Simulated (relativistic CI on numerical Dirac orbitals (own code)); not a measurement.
## Level scheme of Fr21+

These numbers are calculated, not measured: Dirac-Coulomb-Breit CI, KLI orbitals optimised for each configuration, model QED, unscaled Slater integrals (own radial code, finite nucleus).

CI space (outside the closed core [Kr] 4d10): 4f¹⁴5s²5p⁴, 4f¹⁴5s5p⁵, 4f¹⁴5s²5p³5d, 4f¹⁴5p⁶, 4f¹⁴5s5p⁴5d, 4f¹⁴5s²5p³5f, 4f¹³5s²5p⁵, 4f¹⁴5s5p⁴5f, 4f¹⁴5s²5p³5g, 4f¹⁴5s²5p³6s, 4f¹⁴5p⁵5d. Double excitations out of closed p, d and f shells are left out; levels of such configurations are missing from the list, as are those of other unlisted configurations, and high levels can miss mixing partners.

The lowest level is 4f¹⁴5s²5p⁴ ³P2, with 70 % of that term; Hund's rules for 4f¹⁴5s²5p⁴ give ³P with J = 2, in agreement.

| No. | Configuration | Term | J | E (eV) | % | Next component (%) |
| --- | --- | --- | --- | --- | --- | --- |
| 1 | 4f¹⁴5s²5p⁴ | ³P | 2 | 0.000 | 70 | 30 ¹D |
| 2 | 4f¹⁴5s²5p⁴ | ¹S | 0 | 5.591 | 61 | 39 ³P |
| 3 | 4f¹⁴5s²5p⁴ | ³P | 1 | 43.121 | 99 | 1 4f¹⁴5s5p⁴5d ³P |
| 4 | 4f¹⁴5s²5p⁴ | ¹D | 2 | 45.720 | 70 | 29 ³P |
| 5 | 5p³(2D°)5d | ³F° | 2 | 85.857 | 30 | 30 ³D° |
| 6 | 5p³(4S°)5d | ⁵D° | 1 | 87.128 | 27 | 27 ³P° |
| 7 | 5p³(2P°)5d | ³P° | 0 | 87.616 | 57 | 32 ⁵D° |
| 8 | 5p³(2P°)5d | ³F° | 3 | 87.824 | 29 | 21 ³D° |
| 9 | 4f¹⁴5s²5p⁴ | ³P | 0 | 91.198 | 60 | 38 ¹S |
| 10 | 4f¹⁴5s5p⁵ | ³P° | 2 | 93.085 | 33 | 25 4f¹⁴5s²5p³5d ³P° |
| 11 | 5p³(2P°)5d | ³F° | 4 | 94.322 | 47 | 30 ⁵D° |
| 12 | 5p³(2P°)5d | ³D° | 3 | 102.673 | 32 | 20 ¹F° |
| 13 | 5p³(2D°)5d | ³P° | 1 | 103.301 | 31 | 22 ³D° |
| 14 | 4f¹⁴5s5p⁵ | ³P° | 2 | 104.777 | 56 | 18 4f¹⁴5s²5p³5d ³D° |
| 15 | 4f¹⁴5s5p⁵ | ¹P° | 1 | 110.183 | 30 | 29 ³P° |
| 16 | 5p³(4S°)5d | ⁵D° | 0 | 127.027 | 46 | 27 ¹S° |
| 17 | 5p³(2D°)5d | ³D° | 1 | 127.051 | 48 | 37 ⁵D° |
| 18 | 5p³(2D°)5d | ³F° | 2 | 127.082 | 44 | 28 ⁵D° |
| 19 | 5p³(2D°)5d | ³F° | 3 | 129.008 | 39 | 26 ³G° |
| 20 | 5p³(2D°)5d | ³G° | 4 | 131.569 | 55 | 28 ¹G° |
| 21 | 5p³(2P°)5d | ³F° | 2 | 134.345 | 61 | 25 ¹D° |
| 22 | 5p³(2D°)5d | ³D° | 3 | 134.729 | 61 | 27 ⁵D° |
| 23 | 5p³(4S°)5d | ⁵D° | 4 | 134.914 | 50 | 20 ¹G° |
| 24 | 5p³(2D°)5d | ¹S° | 0 | 136.283 | 37 | 33 4f¹⁴5s5p⁵ ³P° |
| 25 | 5p³(4S°)5d | ³D° | 1 | 136.622 | 35 | 27 ¹P° |
| 26 | 5p³(2D°)5d | ³F° | 4 | 138.301 | 69 | 29 ¹G° |
| 27 | 5p³(2D°)5d | ³G° | 5 | 138.945 | 100 |  |
| 28 | 5p³(4S°)5d | ³D° | 3 | 140.423 | 53 | 20 ³F° |
| 29 | 5p³(2D°)5d | ³P° | 2 | 140.504 | 41 | 21 ¹D° |
| 30 | 5p³(2D°)5d | ³S° | 1 | 140.534 | 47 | 26 ³P° |
| 31 | 5p³(2P°)5d | ³D° | 2 | 143.648 | 47 | 37 ³P° |
| 32 | 5p³(2P°)5d | ¹P° | 1 | 144.788 | 36 | 34 ³D° |
| 33 | 5p³(2P°)5d | ³F° | 3 | 145.296 | 35 | 34 ¹F° |
| 34 | 5p³(4S°)5d | ³D° | 2 | 148.257 | 44 | 25 ³F° |
| 35 | 5p³(4S°)5d | ³D° | 1 | 149.857 | 32 | 28 ¹P° |
| 36 | 4f¹⁴5s5p⁵ | ³P° | 0 | 150.801 | 52 | 20 4f¹⁴5s²5p³5d ³P° |
| 37 | 5p³(2D°)5d | ¹F° | 3 | 151.016 | 48 | 18 ³F° |
| 38 | 5p³(2D°)5d | ¹D° | 2 | 153.586 | 39 | 35 ³P° |
| 39 | 4f¹⁴5s5p⁵ | ¹P° | 1 | 157.236 | 32 | 28 ³P° |
| 40 | 4f¹³5s²5p⁵ | ³F | 4 | 160.732 | 76 | 16 ¹G |
| 41 | 4f¹³5s²5p⁵ | ¹F | 3 | 161.079 | 49 | 36 ³D |
| 42 | 4f¹³5s²5p⁵ | ³G | 5 | 161.967 | 100 |  |
| 43 | 4f¹³5s²5p⁵ | ¹D | 2 | 164.061 | 57 | 36 ³D |
| 44 | 4f¹³5s²5p⁵ | ³F | 3 | 167.941 | 54 | 21 ¹F |
| 45 | 4f¹³5s²5p⁵ | ³F | 2 | 169.216 | 53 | 41 ³D |
| 46 | 4f¹³5s²5p⁵ | ³G | 4 | 170.391 | 52 | 47 ¹G |
| 47 | 4f¹³5s²5p⁵ | ³D | 1 | 170.965 | 100 |  |
| 48 | 5p³(2P°)5d | ³P° | 0 | 181.840 | 71 | 12 ⁵D° |
| 49 | 5p³(2P°)5d | ³P° | 1 | 182.655 | 37 | 23 ³D° |
| 50 | 5s5p⁴(3P)<4P>5d | ⁵D | 2 | 182.839 | 42 | 22 ⁵P |
| 51 | 5p³(2P°)5d | ³F° | 4 | 183.056 | 54 | 17 ⁵D° |
| 52 | 5s5p⁴(3P)<4P>5d | ⁵D | 3 | 183.280 | 44 | 17 ⁵F |
| 53 | 5p³(2P°)5d | ³D° | 2 | 183.913 | 36 | 30 ³P° |
| 54 | 5s5p⁴(3P)<4P>5d | ⁵P | 1 | 184.013 | 41 | 27 ⁵D |
| 55 | 5p³(2P°)5d | ¹F° | 3 | 184.241 | 39 | 22 ³D° |
| 56 | 5s5p⁴(3P)<4P>5d | ⁵F | 4 | 184.692 | 39 | 21 ³F |
| 57 | 5p³(2P°)5d | ¹D° | 2 | 185.190 | 35 | 34 ³D° |
| 58 | 5p³(2P°)5d | ³D° | 3 | 187.695 | 49 | 27 ¹F° |
| 59 | 5s5p⁴(3P)<4P>5d | ⁵F | 5 | 189.252 | 69 | 22 ³G |
| 60 | 5s5p⁴(1D)<2D>5d | ³G | 3 | 190.793 | 23 | 19 ³F |
| 61 | 5s5p⁴(1D)<2D>5d | ³P | 0 | 191.164 | 69 | 30 ⁵D |
| 62 | 5s5p⁴(3P)<4P>5d | ³F | 4 | 191.275 | 48 | 38 ⁵D |
| 63 | 5s5p⁴(1S)<2S>5d | ³D | 1 | 191.294 | 55 | 22 ⁵F |
| 64 | 5s5p⁴(1S)<2S>5d | ³D | 2 | 192.175 | 32 | 20 ⁵F |
| 65 | 5s5p⁴(1D)<2D>5d | ³D | 1 | 193.906 | 39 | 17 ⁵P |
| 66 | 5s5p⁴(1S)<2S>5d | ³D | 2 | 195.327 | 36 | 20 ³F |
| 67 | 5s5p⁴(1D)<2D>5d | ¹S | 0 | 195.665 | 36 | 32 4f¹⁴5p⁶ ¹S |
| 68 | 5p³(2P°)6s | ³P° | 2 | 197.496 | 46 | 29 ⁵S° |
| 69 | 5s5p⁴(1S)<2S>5d | ³D | 3 | 198.442 | 34 | 15 4f¹⁴5s²5p³5f ³D |
| 70 | 5p³(2P°)6s | ¹P° | 1 | 198.792 | 30 | 27 ³D° |

Energies count from the lowest computed level; ° marks odd parity. Percentages are summed over parent terms; the parents shown are those of the largest component, closed shells are left out there, and <> holds an intermediate term.

The mean weight of the leading LS term, summed over parents, in these 70 levels is 49 %, and that of the leading jj configuration (from the same eigenvectors) 85 %, so jj coupling describes them better and the LS labels are nominal.

At this charge energies of transitions that change n are usually good to better than 1 %, and those within a shell (Δn = 0) to a few per cent.

LS names give the leading component of a level, which can be under half, so a name can repeat, a term be missing and a line seem to break the LS rules.

The calculation behind this took 1.5 s on one thread of Intel Xeon Platinum 8259CL (Skylake/Cascade Lake). The host was shared with other jobs, which can slow a run.
